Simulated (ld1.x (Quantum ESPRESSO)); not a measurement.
## Building the TM potential for praseodymium (Pr) (Wu–Cohen, scalar-relativistic).

Input for ld1.x (Quantum ESPRESSO) 7.5:

```
&input
   title='Pr', zed=59., rel=1, dft='WC', iswitch=3,
   config='[Xe] 4f3 5d0 6s2 6p0',
   nld=4, rlderiv=2.40, eminld=-10.0, emaxld=5.0, deld=0.04
 /
 &inputp
   pseudotype=2, tm=.true., lloc=1,
   nlcc=.false.,
   file_pseudopw='Pr.UPF', file_wfcaegen='ae.wfc', file_wfcncgen='nc.wfc', file_beta='beta', file_chi='chi'
 /
4
5S  1  0   2.00   0.00  2.20  2.20  0.0
4D  3  2  10.00   0.00  0.85  0.85  0.0
4F  4  3   3.00   0.00  1.85  1.85  0.0
5P  2  1   6.00   0.00  1.55  1.55  0.0
 &test
   configts(1)='4d10 4f3 5s2 5p6 5d0 6s2 6p0'
 /
```

Command:

```bash
ld1.x < Pr.in > Pr.out
```

Resulting log (shortened: banner, matrices, multipoles, cross overlaps and the repeated all-electron block are left out):

```
Program LD1 v.7.5
     --------------------------- All-electron run ----------------------------

     Pr
     scalar relativistic calculation

     atomic number is 59.00
     dft =WC   lsd =0 sic =0 latt =0  beta=0.20 tr2=1.0E-14
     Exchange-correlation= WC
                           (   1   4  11   4   0   0   0)
     mesh =1255 r(mesh) =  99.23220 a.u. xmin = -7.00 dx = 0.01250
     1 Ry =  13.60569312 eV, c = 137.03599908

     n l     nl                  e(Ry)          e(Ha)          e(eV)
     1 0     1S 1( 2.00)     -3073.1921     -1536.5960    -41812.9083
     2 0     2S 1( 2.00)      -494.3925      -247.1963     -6726.5533
     2 1     2P 1( 6.00)      -442.4253      -221.2127     -6019.5032
     3 0     3S 1( 2.00)      -106.6477       -53.3238     -1451.0156
     3 1     3P 1( 6.00)       -90.1879       -45.0939     -1227.0685
     4 0     4S 1( 2.00)       -21.1862       -10.5931      -288.2533
     4 1     4P 1( 6.00)       -15.8082        -7.9041      -215.0808
     3 2     3D 1(10.00)       -67.0602       -33.5301      -912.4010
     5 0     5S 1( 2.00)        -2.8695        -1.4348       -39.0417
     5 1     5P 1( 6.00)        -1.5778        -0.7889       -21.4672
     4 2     4D 1(10.00)        -8.1170        -4.0585      -110.4368
     4 3     4F 1( 3.00)        -0.0935        -0.0468        -1.2728
     5 2     5D 1( 0.00)        -0.1493        -0.0747        -2.0318
     6 0     6S 1( 2.00)        -0.2559        -0.1279        -3.4817
     6 1     6P 1( 0.00)        -0.0895        -0.0448        -1.2182

     final scf error:  6.9E-15 reached in  34 iterations

     Etot =  -18472.900609 Ry,   -9236.450304 Ha, -251336.616771 eV

     Ekin =   19620.312065 Ry,    9810.156033 Ha,  266947.944935 eV
     Encl =  -44820.730644 Ry,  -22410.365322 Ha, -609817.106693 eV
     Eh   =    7157.254209 Ry,    3578.627105 Ha,   97379.404378 eV
     Exc  =    -429.736239 Ry,    -214.868119 Ha,   -5846.859390 eV

     normalization and overlap integrals

     s(1S/1S) =  1.000000  <r> =   0.0241  <r2> =    0.0008  r(max) =   0.0153
     s(2S/2S) =  1.000000  <r> =   0.1031  <r2> =    0.0125  r(max) =   0.0872
     s(2P/2P) =  1.000000  <r> =   0.0905  <r2> =    0.0100  r(max) =   0.0705
     s(3S/3S) =  1.000000  <r> =   0.2724  <r2> =    0.0848  r(max) =   0.2491
     s(3P/3P) =  1.000000  <r> =   0.2705  <r2> =    0.0848  r(max) =   0.2429
     s(4S/4S) =  1.000000  <r> =   0.6225  <r2> =    0.4373  r(max) =   0.5755
     s(4P/4P) =  1.000000  <r> =   0.6595  <r2> =    0.4946  r(max) =   0.6050
     s(3D/3D) =  1.000000  <r> =   0.2475  <r2> =    0.0722  r(max) =   0.2014
     s(5S/5S) =  1.000000  <r> =   1.5068  <r2> =    2.5544  r(max) =   1.3464
     s(5P/5P) =  1.000000  <r> =   1.7671  <r2> =    3.5503  r(max) =   1.5257
     s(4D/4D) =  1.000000  <r> =   0.7274  <r2> =    0.6142  r(max) =   0.6360
     s(4F/4F) =  1.000002  <r> =   1.2088  <r2> =    2.1537  r(max) =   0.6942
     s(5D/5D) =  1.000000  <r> =   3.3142  <r2> =   13.5766  r(max) =   2.2761
     s(6S/6S) =  1.000000  <r> =   4.4654  <r2> =   22.5738  r(max) =   3.8476
     s(6P/6P) =  1.000000  <r> =   6.1069  <r2> =   42.8473  r(max) =   5.0655

     ------------------------ End of All-electron run ------------------------

     --------------------- Generating NC pseudopotential ---------------------

      Generating local pot.: lloc=1, matching radius rcloc =   1.5500

      Wfc   5S  rcut= 2.220  Using Troullier-Martins method

      Wfc   4D  rcut= 0.859  Using Troullier-Martins method

      Wfc   4F  rcut= 1.864  Using Troullier-Martins method

     ------------------- End of pseudopotential generation -------------------

     Computing logarithmic derivative in   2.40784

       Warning: n=3, l=2 expected 0 nodes, found 1
       Setting wfc to zero for this iteration
       (This warning will only be printed once per wavefunction)

       Warning: n=3, l=1 expected 1 nodes, found 0
       Setting wfc to zero for this iteration
       (This warning will only be printed once per wavefunction)

     Computing logarithmic derivative in   2.40784
     Computing the partial wave expansion
     R is outside the sphere for l=    0 j= 0.00
       no projector for channel:   1
     R is outside the sphere for l=    2 j= 0.00
     R is outside the sphere for l=    3 j= 0.00

     ---------------------- Testing the pseudopotential ----------------------

     Pr
     scalar relativistic calculation

     atomic number is 59.00   valence charge is 23.00
     dft =WC   lsd =0 sic =0 latt =0  beta=0.20 tr2=1.0E-14
     mesh =1255 r(mesh) =  99.23220 xmin = -7.00 dx = 0.01250

     n l     nl             e AE (Ry)        e PS (Ry)    De AE-PS (Ry)
     3 2     4D   1(10.00)       -8.11695       -8.11714        0.00019
     4 3     4F   1( 3.00)       -0.09355       -0.09355        0.00000
     1 0     5S   1( 2.00)       -2.86951       -2.86951        0.00000
     2 1     5P   1( 6.00)       -1.57781       -1.57782        0.00001
     4 2     5D   1( 0.00)       -0.14933       -0.07314       -0.07619  !
     2 0     6S   1( 2.00)       -0.25590       -0.26983        0.01393  !
     3 1     6P   1( 0.00)       -0.08954       -0.08954        0.00000

     eps = 4.6E-15  iter = 21

     Etot =  -18472.900609 Ry,   -9236.450304 Ha, -251336.616771 eV
     Etotps =  -458.973645 Ry,    -229.486822 Ha,   -6244.654562 eV

     Ekin =     275.114488 Ry,     137.557244 Ha,    3743.123303 eV
     Encl =    -751.207232 Ry,    -375.603616 Ha,  -10220.695070 eV
     Ehrt =     372.802554 Ry,     186.401277 Ha,    5072.237144 eV
     Ecxc =     -35.701782 Ry,     -17.850891 Ha,    -485.747486 eV
     Epseu=    -319.981673 Ry,    -159.990837 Ha,   -4353.572453 eV

     ---------------------- End of pseudopotential test ----------------------
```

Generation and configuration tests took about 2.8 s on one core of a shared server CPU.
